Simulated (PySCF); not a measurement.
Members of one series of related molecules.

All values: CAM-B3LYP/def2-SVPD (PySCF) at GFN2-xTB geometries, gas phase, one conformer each. Core orbitals are frozen in the response; Δα² is half the sum of the squared differences of the principal polarisabilities.

(1) Rank by polarisability anisotropy Δα, lowest first.
A. `[CH3:1][CH2:2][SiH2:3][CH2:4][SiH2:5][OH:6]` with C1–C2–Si3–C4 -58°, C2–Si3–C4–Si5 -59°, Si3–C4–Si5–O6 53°, C4–Si5–O6–H 47°
B. `[CH3:1][CH2:2][CH2:3][CH2:4][SiH2:5][SH:6]` with C1–C2–C3–C4 180°, C2–C3–C4–Si5 180°, C3–C4–Si5–S6 180°, C4–Si5–S6–H 180°
C. `[CH3:1][CH2:2][CH2:3][C@@H:4]([F:5])[SiH2:6][OH:7]` with C1–C2–C3–C4 180°, C2–C3–C4–F5 64°, C3–C4–Si6–O7 -65°, C4–Si6–O7–H -45°
D. `[CH3:1][CH2:2][C@@H:3]([OH:4])[CH2:5][SiH2:6][OH:7]` with C1–C2–C3–O4 66°, C2–C3–O4–H -54°, C2–C3–C5–Si6 180°, C3–C5–Si6–O7 55°, C5–Si6–O7–H -21°

(2) Rank by dipole moment, lowest first.
A. `[CH3:1][CH2:2][CH2:3][CH2:4][SiH2:5][SH:6]` with C1–C2–C3–C4 180°, C2–C3–C4–Si5 180°, C3–C4–Si5–S6 180°, C4–Si5–S6–H 180°
B. `[CH3:1][CH2:2][C@@H:3]([OH:4])[CH2:5][SiH2:6][OH:7]` with C1–C2–C3–O4 66°, C2–C3–O4–H -54°, C2–C3–C5–Si6 180°, C3–C5–Si6–O7 55°, C5–Si6–O7–H -21°
C. `[CH3:1][CH2:2][C@@H:3]([SH:4])[CH2:5][SiH2:6][OH:7]` with C1–C2–C3–S4 62°, C2–C3–S4–H 66°, C2–C3–C5–Si6 174°, C3–C5–Si6–O7 66°, C5–Si6–O7–H -42°
D. `[CH3:1][CH2:2][CH2:3][CH2:4][SiH2:5][OH:6]` with C1–C2–C3–C4 180°, C2–C3–C4–Si5 178°, C3–C4–Si5–O6 61°, C4–Si5–O6–H -52°
E. `[O:1]=[CH:2][CH2:3][CH2:4][CH2:5][SiH2:6][OH:7]` with O1–C2–C3–C4 8°, C2–C3–C4–C5 73°, C3–C4–C5–Si6 -168°, C4–C5–Si6–O7 54°, C5–Si6–O7–H 41°
F. `[CH3:1][CH2:2][CH2:3][C@@H:4]([F:5])[SiH2:6][OH:7]` with C1–C2–C3–C4 180°, C2–C3–C4–F5 64°, C3–C4–Si6–O7 -65°, C4–Si6–O7–H -45°

(3) Rank by HOMO–LUMO gap, lowest first.
A. `CCC[C@@H](F)[SiH2]O`
B. `C(C)[SiH2]C[SiH2]O`
C. `O=CCCC[SiH2]O`

Answers

(1) A (2.30 Å³), C (3.08 Å³), D (3.43 Å³), B (5.64 Å³).

(2) F (1.12 D), A (1.65 D), D (1.84 D), C (2.67 D), E (3.26 D), B (3.86 D).

(3) C (9.42 eV), A (10.19 eV), B (10.33 eV).

All values together:

| SMILES | change | formula | μ (D) | HOMO (eV) | LUMO (eV) | α (Å³) | Δα (Å³) | electrons | α per electron (Å³) |
| --- | --- | --- | --- | --- | --- | --- | --- | --- | --- |
| CCCC[SiH2]O | parent | C4H12OSi | 1.84 | -9.37 | 0.91 | 11.77 | 3.37 | 58 | 0.203 |
| CC[C@@H](O)C[SiH2]O | H on C replaced by OH | C4H12O2Si | 3.86 | -9.34 | 0.88 | 12.31 | 3.43 | 66 | 0.186 |
| CCCC[SiH2]S | O replaced by S | C4H12SSi | 1.65 | -8.49 | 0.97 | 14.54 | 5.64 | 66 | 0.220 |
| CCC[C@@H](F)[SiH2]O | H on C replaced by F | C4H11FOSi | 1.12 | -9.36 | 0.83 | 11.75 | 3.08 | 66 | 0.178 |
| CC[SiH2]C[SiH2]O | C replaced by Si | C3H12OSi2 | 1.67 | -9.54 | 0.79 | 13.60 | 2.30 | 66 | 0.206 |
| CCC[SiH2][SiH2]O | C replaced by Si | C3H12OSi2 | 1.61 | -8.99 | 0.34 | 14.12 | 2.95 | 66 | 0.214 |
| O=CCCC[SiH2]O | CH2 replaced by C=O | C4H10O2Si | 3.26 | -9.11 | 0.31 | 11.79 | 3.04 | 64 | 0.184 |
| CC[C@@H](S)C[SiH2]O | H on C replaced by SH | C4H12OSSi | 2.67 | -8.53 | 0.91 | 14.50 | 3.63 | 74 | 0.196 |

Conformers: `[CH3:1][CH2:2][CH2:3][CH2:4][SiH2:5][OH:6]` with C1–C2–C3–C4 180°, C2–C3–C4–Si5 178°, C3–C4–Si5–O6 61°, C4–Si5–O6–H -52°; `[CH3:1][CH2:2][C@@H:3]([OH:4])[CH2:5][SiH2:6][OH:7]` with C1–C2–C3–O4 66°, C2–C3–O4–H -54°, C2–C3–C5–Si6 180°, C3–C5–Si6–O7 55°, C5–Si6–O7–H -21°; `[CH3:1][CH2:2][CH2:3][CH2:4][SiH2:5][SH:6]` with C1–C2–C3–C4 180°, C2–C3–C4–Si5 180°, C3–C4–Si5–S6 180°, C4–Si5–S6–H 180°; `[CH3:1][CH2:2][CH2:3][C@@H:4]([F:5])[SiH2:6][OH:7]` with C1–C2–C3–C4 180°, C2–C3–C4–F5 64°, C3–C4–Si6–O7 -65°, C4–Si6–O7–H -45°; `[CH3:1][CH2:2][SiH2:3][CH2:4][SiH2:5][OH:6]` with C1–C2–Si3–C4 -58°, C2–Si3–C4–Si5 -59°, Si3–C4–Si5–O6 53°, C4–Si5–O6–H 47°; `[CH3:1][CH2:2][CH2:3][SiH2:4][SiH2:5][OH:6]` with C1–C2–C3–Si4 60°, C2–C3–Si4–Si5 -89°, C3–Si4–Si5–O6 -170°, Si4–Si5–O6–H -59°; `[O:1]=[CH:2][CH2:3][CH2:4][CH2:5][SiH2:6][OH:7]` with O1–C2–C3–C4 8°, C2–C3–C4–C5 73°, C3–C4–C5–Si6 -168°, C4–C5–Si6–O7 54°, C5–Si6–O7–H 41°; `[CH3:1][CH2:2][C@@H:3]([SH:4])[CH2:5][SiH2:6][OH:7]` with C1–C2–C3–S4 62°, C2–C3–S4–H 66°, C2–C3–C5–Si6 174°, C3–C5–Si6–O7 66°, C5–Si6–O7–H -42°.

Task: Give the shifts from the parent, `CCCC[SiH2]O`.

Result: 
| SMILES | change in μ (D) | change in HOMO (eV) | change in LUMO (eV) | change in mean α (Å³) |
| --- | --- | --- | --- | --- |
| CC[C@@H](O)C[SiH2]O | +2.02 | +0.03 | -0.03 | +0.54 |
| CCCC[SiH2]S | -0.19 | +0.88 | +0.06 | +2.77 |
| CCC[C@@H](F)[SiH2]O | -0.72 | +0.01 | -0.08 | -0.02 |
| CC[SiH2]C[SiH2]O | -0.17 | -0.17 | -0.12 | +1.83 |
| CCC[SiH2][SiH2]O | -0.23 | +0.38 | -0.57 | +2.35 |
| O=CCCC[SiH2]O | +1.42 | +0.26 | -0.60 | +0.02 |
| CC[C@@H](S)C[SiH2]O | +0.83 | +0.84 | 0.00 | +2.73 |

Task: How closely does the mean polarisability follow the number of electrons in this set?

Result: The correlation coefficient is 0.63; α per electron runs from 0.178 to 0.220 Å³.

Timing: 8 timed runs behind this (TDDFT CAM-B3LYP/def2-SVPD; inputs of 17 to 19 atoms) took 93 s to 2.2 min of wall time each (median 1.8 min), on one thread of Arm Neoverse N1. The hosts were shared, so the times are rough.
